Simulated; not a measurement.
A set of 12 reactions (ligand exchange), with CCSD(T)/CBS values in kJ/mol:

```tsv
reaction	ΔE
`C=C[SiH2]O[SiH2]F` + `N=C(N)S` → `N=C(S)N[SiH2]F` + `C=C[SiH2]O`	61.7
`[F][Mg][O][SiH3]` + `S[SiH2]S` → `[SiH3]S[SiH2]S` + `[OH][Mg][F]`	57.5
`C=N[SiH]([SiH3])Cl` + `C[SiH2]N` → `C[SiH2]N[SiH3]` + `C=N[SiH2]Cl`	-57.2
`C#C[SiH2]F` + `BO` → `BO[SiH2]C#C` + H–F	44.8
`[OH][Ti]([OH])([OH])[I]` + H–F → `[OH][Ti]([OH])([F])[I]` + H₂O	-39.2
`CB(F)[SiH3]` + `C[NH][GeH3]` → `C[N]([SiH3])[GeH3]` + `CBF`	-83.3
`O[SiH2][NH][GeH2][OH]` + `[NH2][ZnH]` → `O[SiH2][NH][ZnH]` + `[NH2][GeH2][OH]`	-2.6
`C[SiH]([GeH3])C#N` + `BNC=C` → `B[N]([GeH3])C=C` + `C[SiH2]C#N`	15.9
`BSBC` + `O[SiH2]F` → `CBO[SiH2]F` + `BS`	-67.3
`[SeH][SiH2][SeH]` + H₂S → `S[SiH2][SeH]` + H₂Se	8.7
`F[SiH](Cl)C#[C][GeH3]` + NH₃ → `N[SiH](F)Cl` + `C#[C][GeH3]`	-31.5
`C=C(F)[SiH2][SeH]` + PH₃ → `P[SeH]` + `C=C(F)[SiH3]`	48.9
```

Program: an electronic-structure code. Geometries: PBE0-D4/def2-TZVP. ΔE: electronic, gas phase. CCSD(T)/CBS adds triple-zeta CCSD(T) − MP2 to the extrapolated MP2 energy (def2 sets, frozen cores). This one scheme is used for every species. DFT in def2-TZVPP. def2 core potentials past Kr. For Ge, I, Mg, Se, Ti outer-core shells are correlated without core-valence functions, which leaves a few kJ/mol of doubt a bond. Scalar relativity is left out up to krypton. Each species was taken in one conformer, which may not be the lowest.

Problem. Give the mean, mean absolute and largest difference (level minus CCSD(T)/CBS, kJ/mol) for: PBE-D4, r2SCAN-D4, PBE0-D4, ωB97M-V, r2SCAN, HF/def2-TZVPP, MP2/def2-TZVPP, SCS-MP2/def2-TZVPP, CCSD/def2-TZVPP, HF/def2-QZVPP, MP2/def2-QZVPP, SCS-MP2/def2-QZVPP, HF/CBS(def2), MP2/CBS(def2). (Best estimate.)

Solution. Computed: 
| level | mean | mean absolute | largest |
| --- | --- | --- | --- |
| PBE-D4 | 3.7 | 10.1 | 22.1 |
| r2SCAN-D4 | 1.4 | 5.0 | 12.9 |
| PBE0-D4 | 2.4 | 6.4 | 17.2 |
| ωB97M-V | -1.4 | 3.2 | -7.8 |
| r2SCAN | 1.5 | 5.2 | 13.4 |
| HF/def2-TZVPP | -2.3 | 10.8 | 26.9 |
| MP2/def2-TZVPP | -1.5 | 3.5 | -10.8 |
| SCS-MP2/def2-TZVPP | -1.9 | 4.0 | -10.4 |
| CCSD/def2-TZVPP | -0.5 | 2.8 | 7.9 |
| HF/def2-QZVPP | -2.5 | 11.8 | 29.5 |
| MP2/def2-QZVPP | -1.5 | 3.6 | -11.2 |
| SCS-MP2/def2-QZVPP | -1.8 | 3.6 | -10.2 |
| HF/CBS(def2) | -2.6 | 11.9 | 29.8 |
| MP2/CBS(def2) | -1.2 | 3.9 | -10.7 |

The largest T1 diagnostic in the set is 0.022, for `[OH][Ti]([OH])([OH])[I]` (customary mark 0.02).

CCSD(T)/CBS is a level of theory with its own doubt, and the functionals carry their triple-zeta basis error, so these figures describe this set and don't rank the functionals.

Wall-clock times of runs on species here (2 to 13 atoms): PBE-D4/def2-TZVPP single point (47 runs), 0.2 to 18 s each on 2 to 4 threads, plus one NVIDIA H100 GPU for 4 of the runs; B97M-V/def2-TZVPP single point (39 runs), 0.45 to 23 s each on 2 to 4 threads, plus one NVIDIA H100 GPU for 2 of the runs; MP2/def2-QZVPP single point (32 runs), 4.8 to 84 s each on 2 to 4 threads, plus one NVIDIA H100 GPU for 3 of the runs; PBE0-D4/def2-TZVP vibrational analysis (39 runs), 0.8 s to 9.5 min each on 2 to 4 threads, plus one NVIDIA H100 GPU for 3 of the runs. They ran on various AMD EPYC, Arm Neoverse and Intel Xeon processors (where recorded). Some hosts and some GPUs were shared, and the program was a development build.
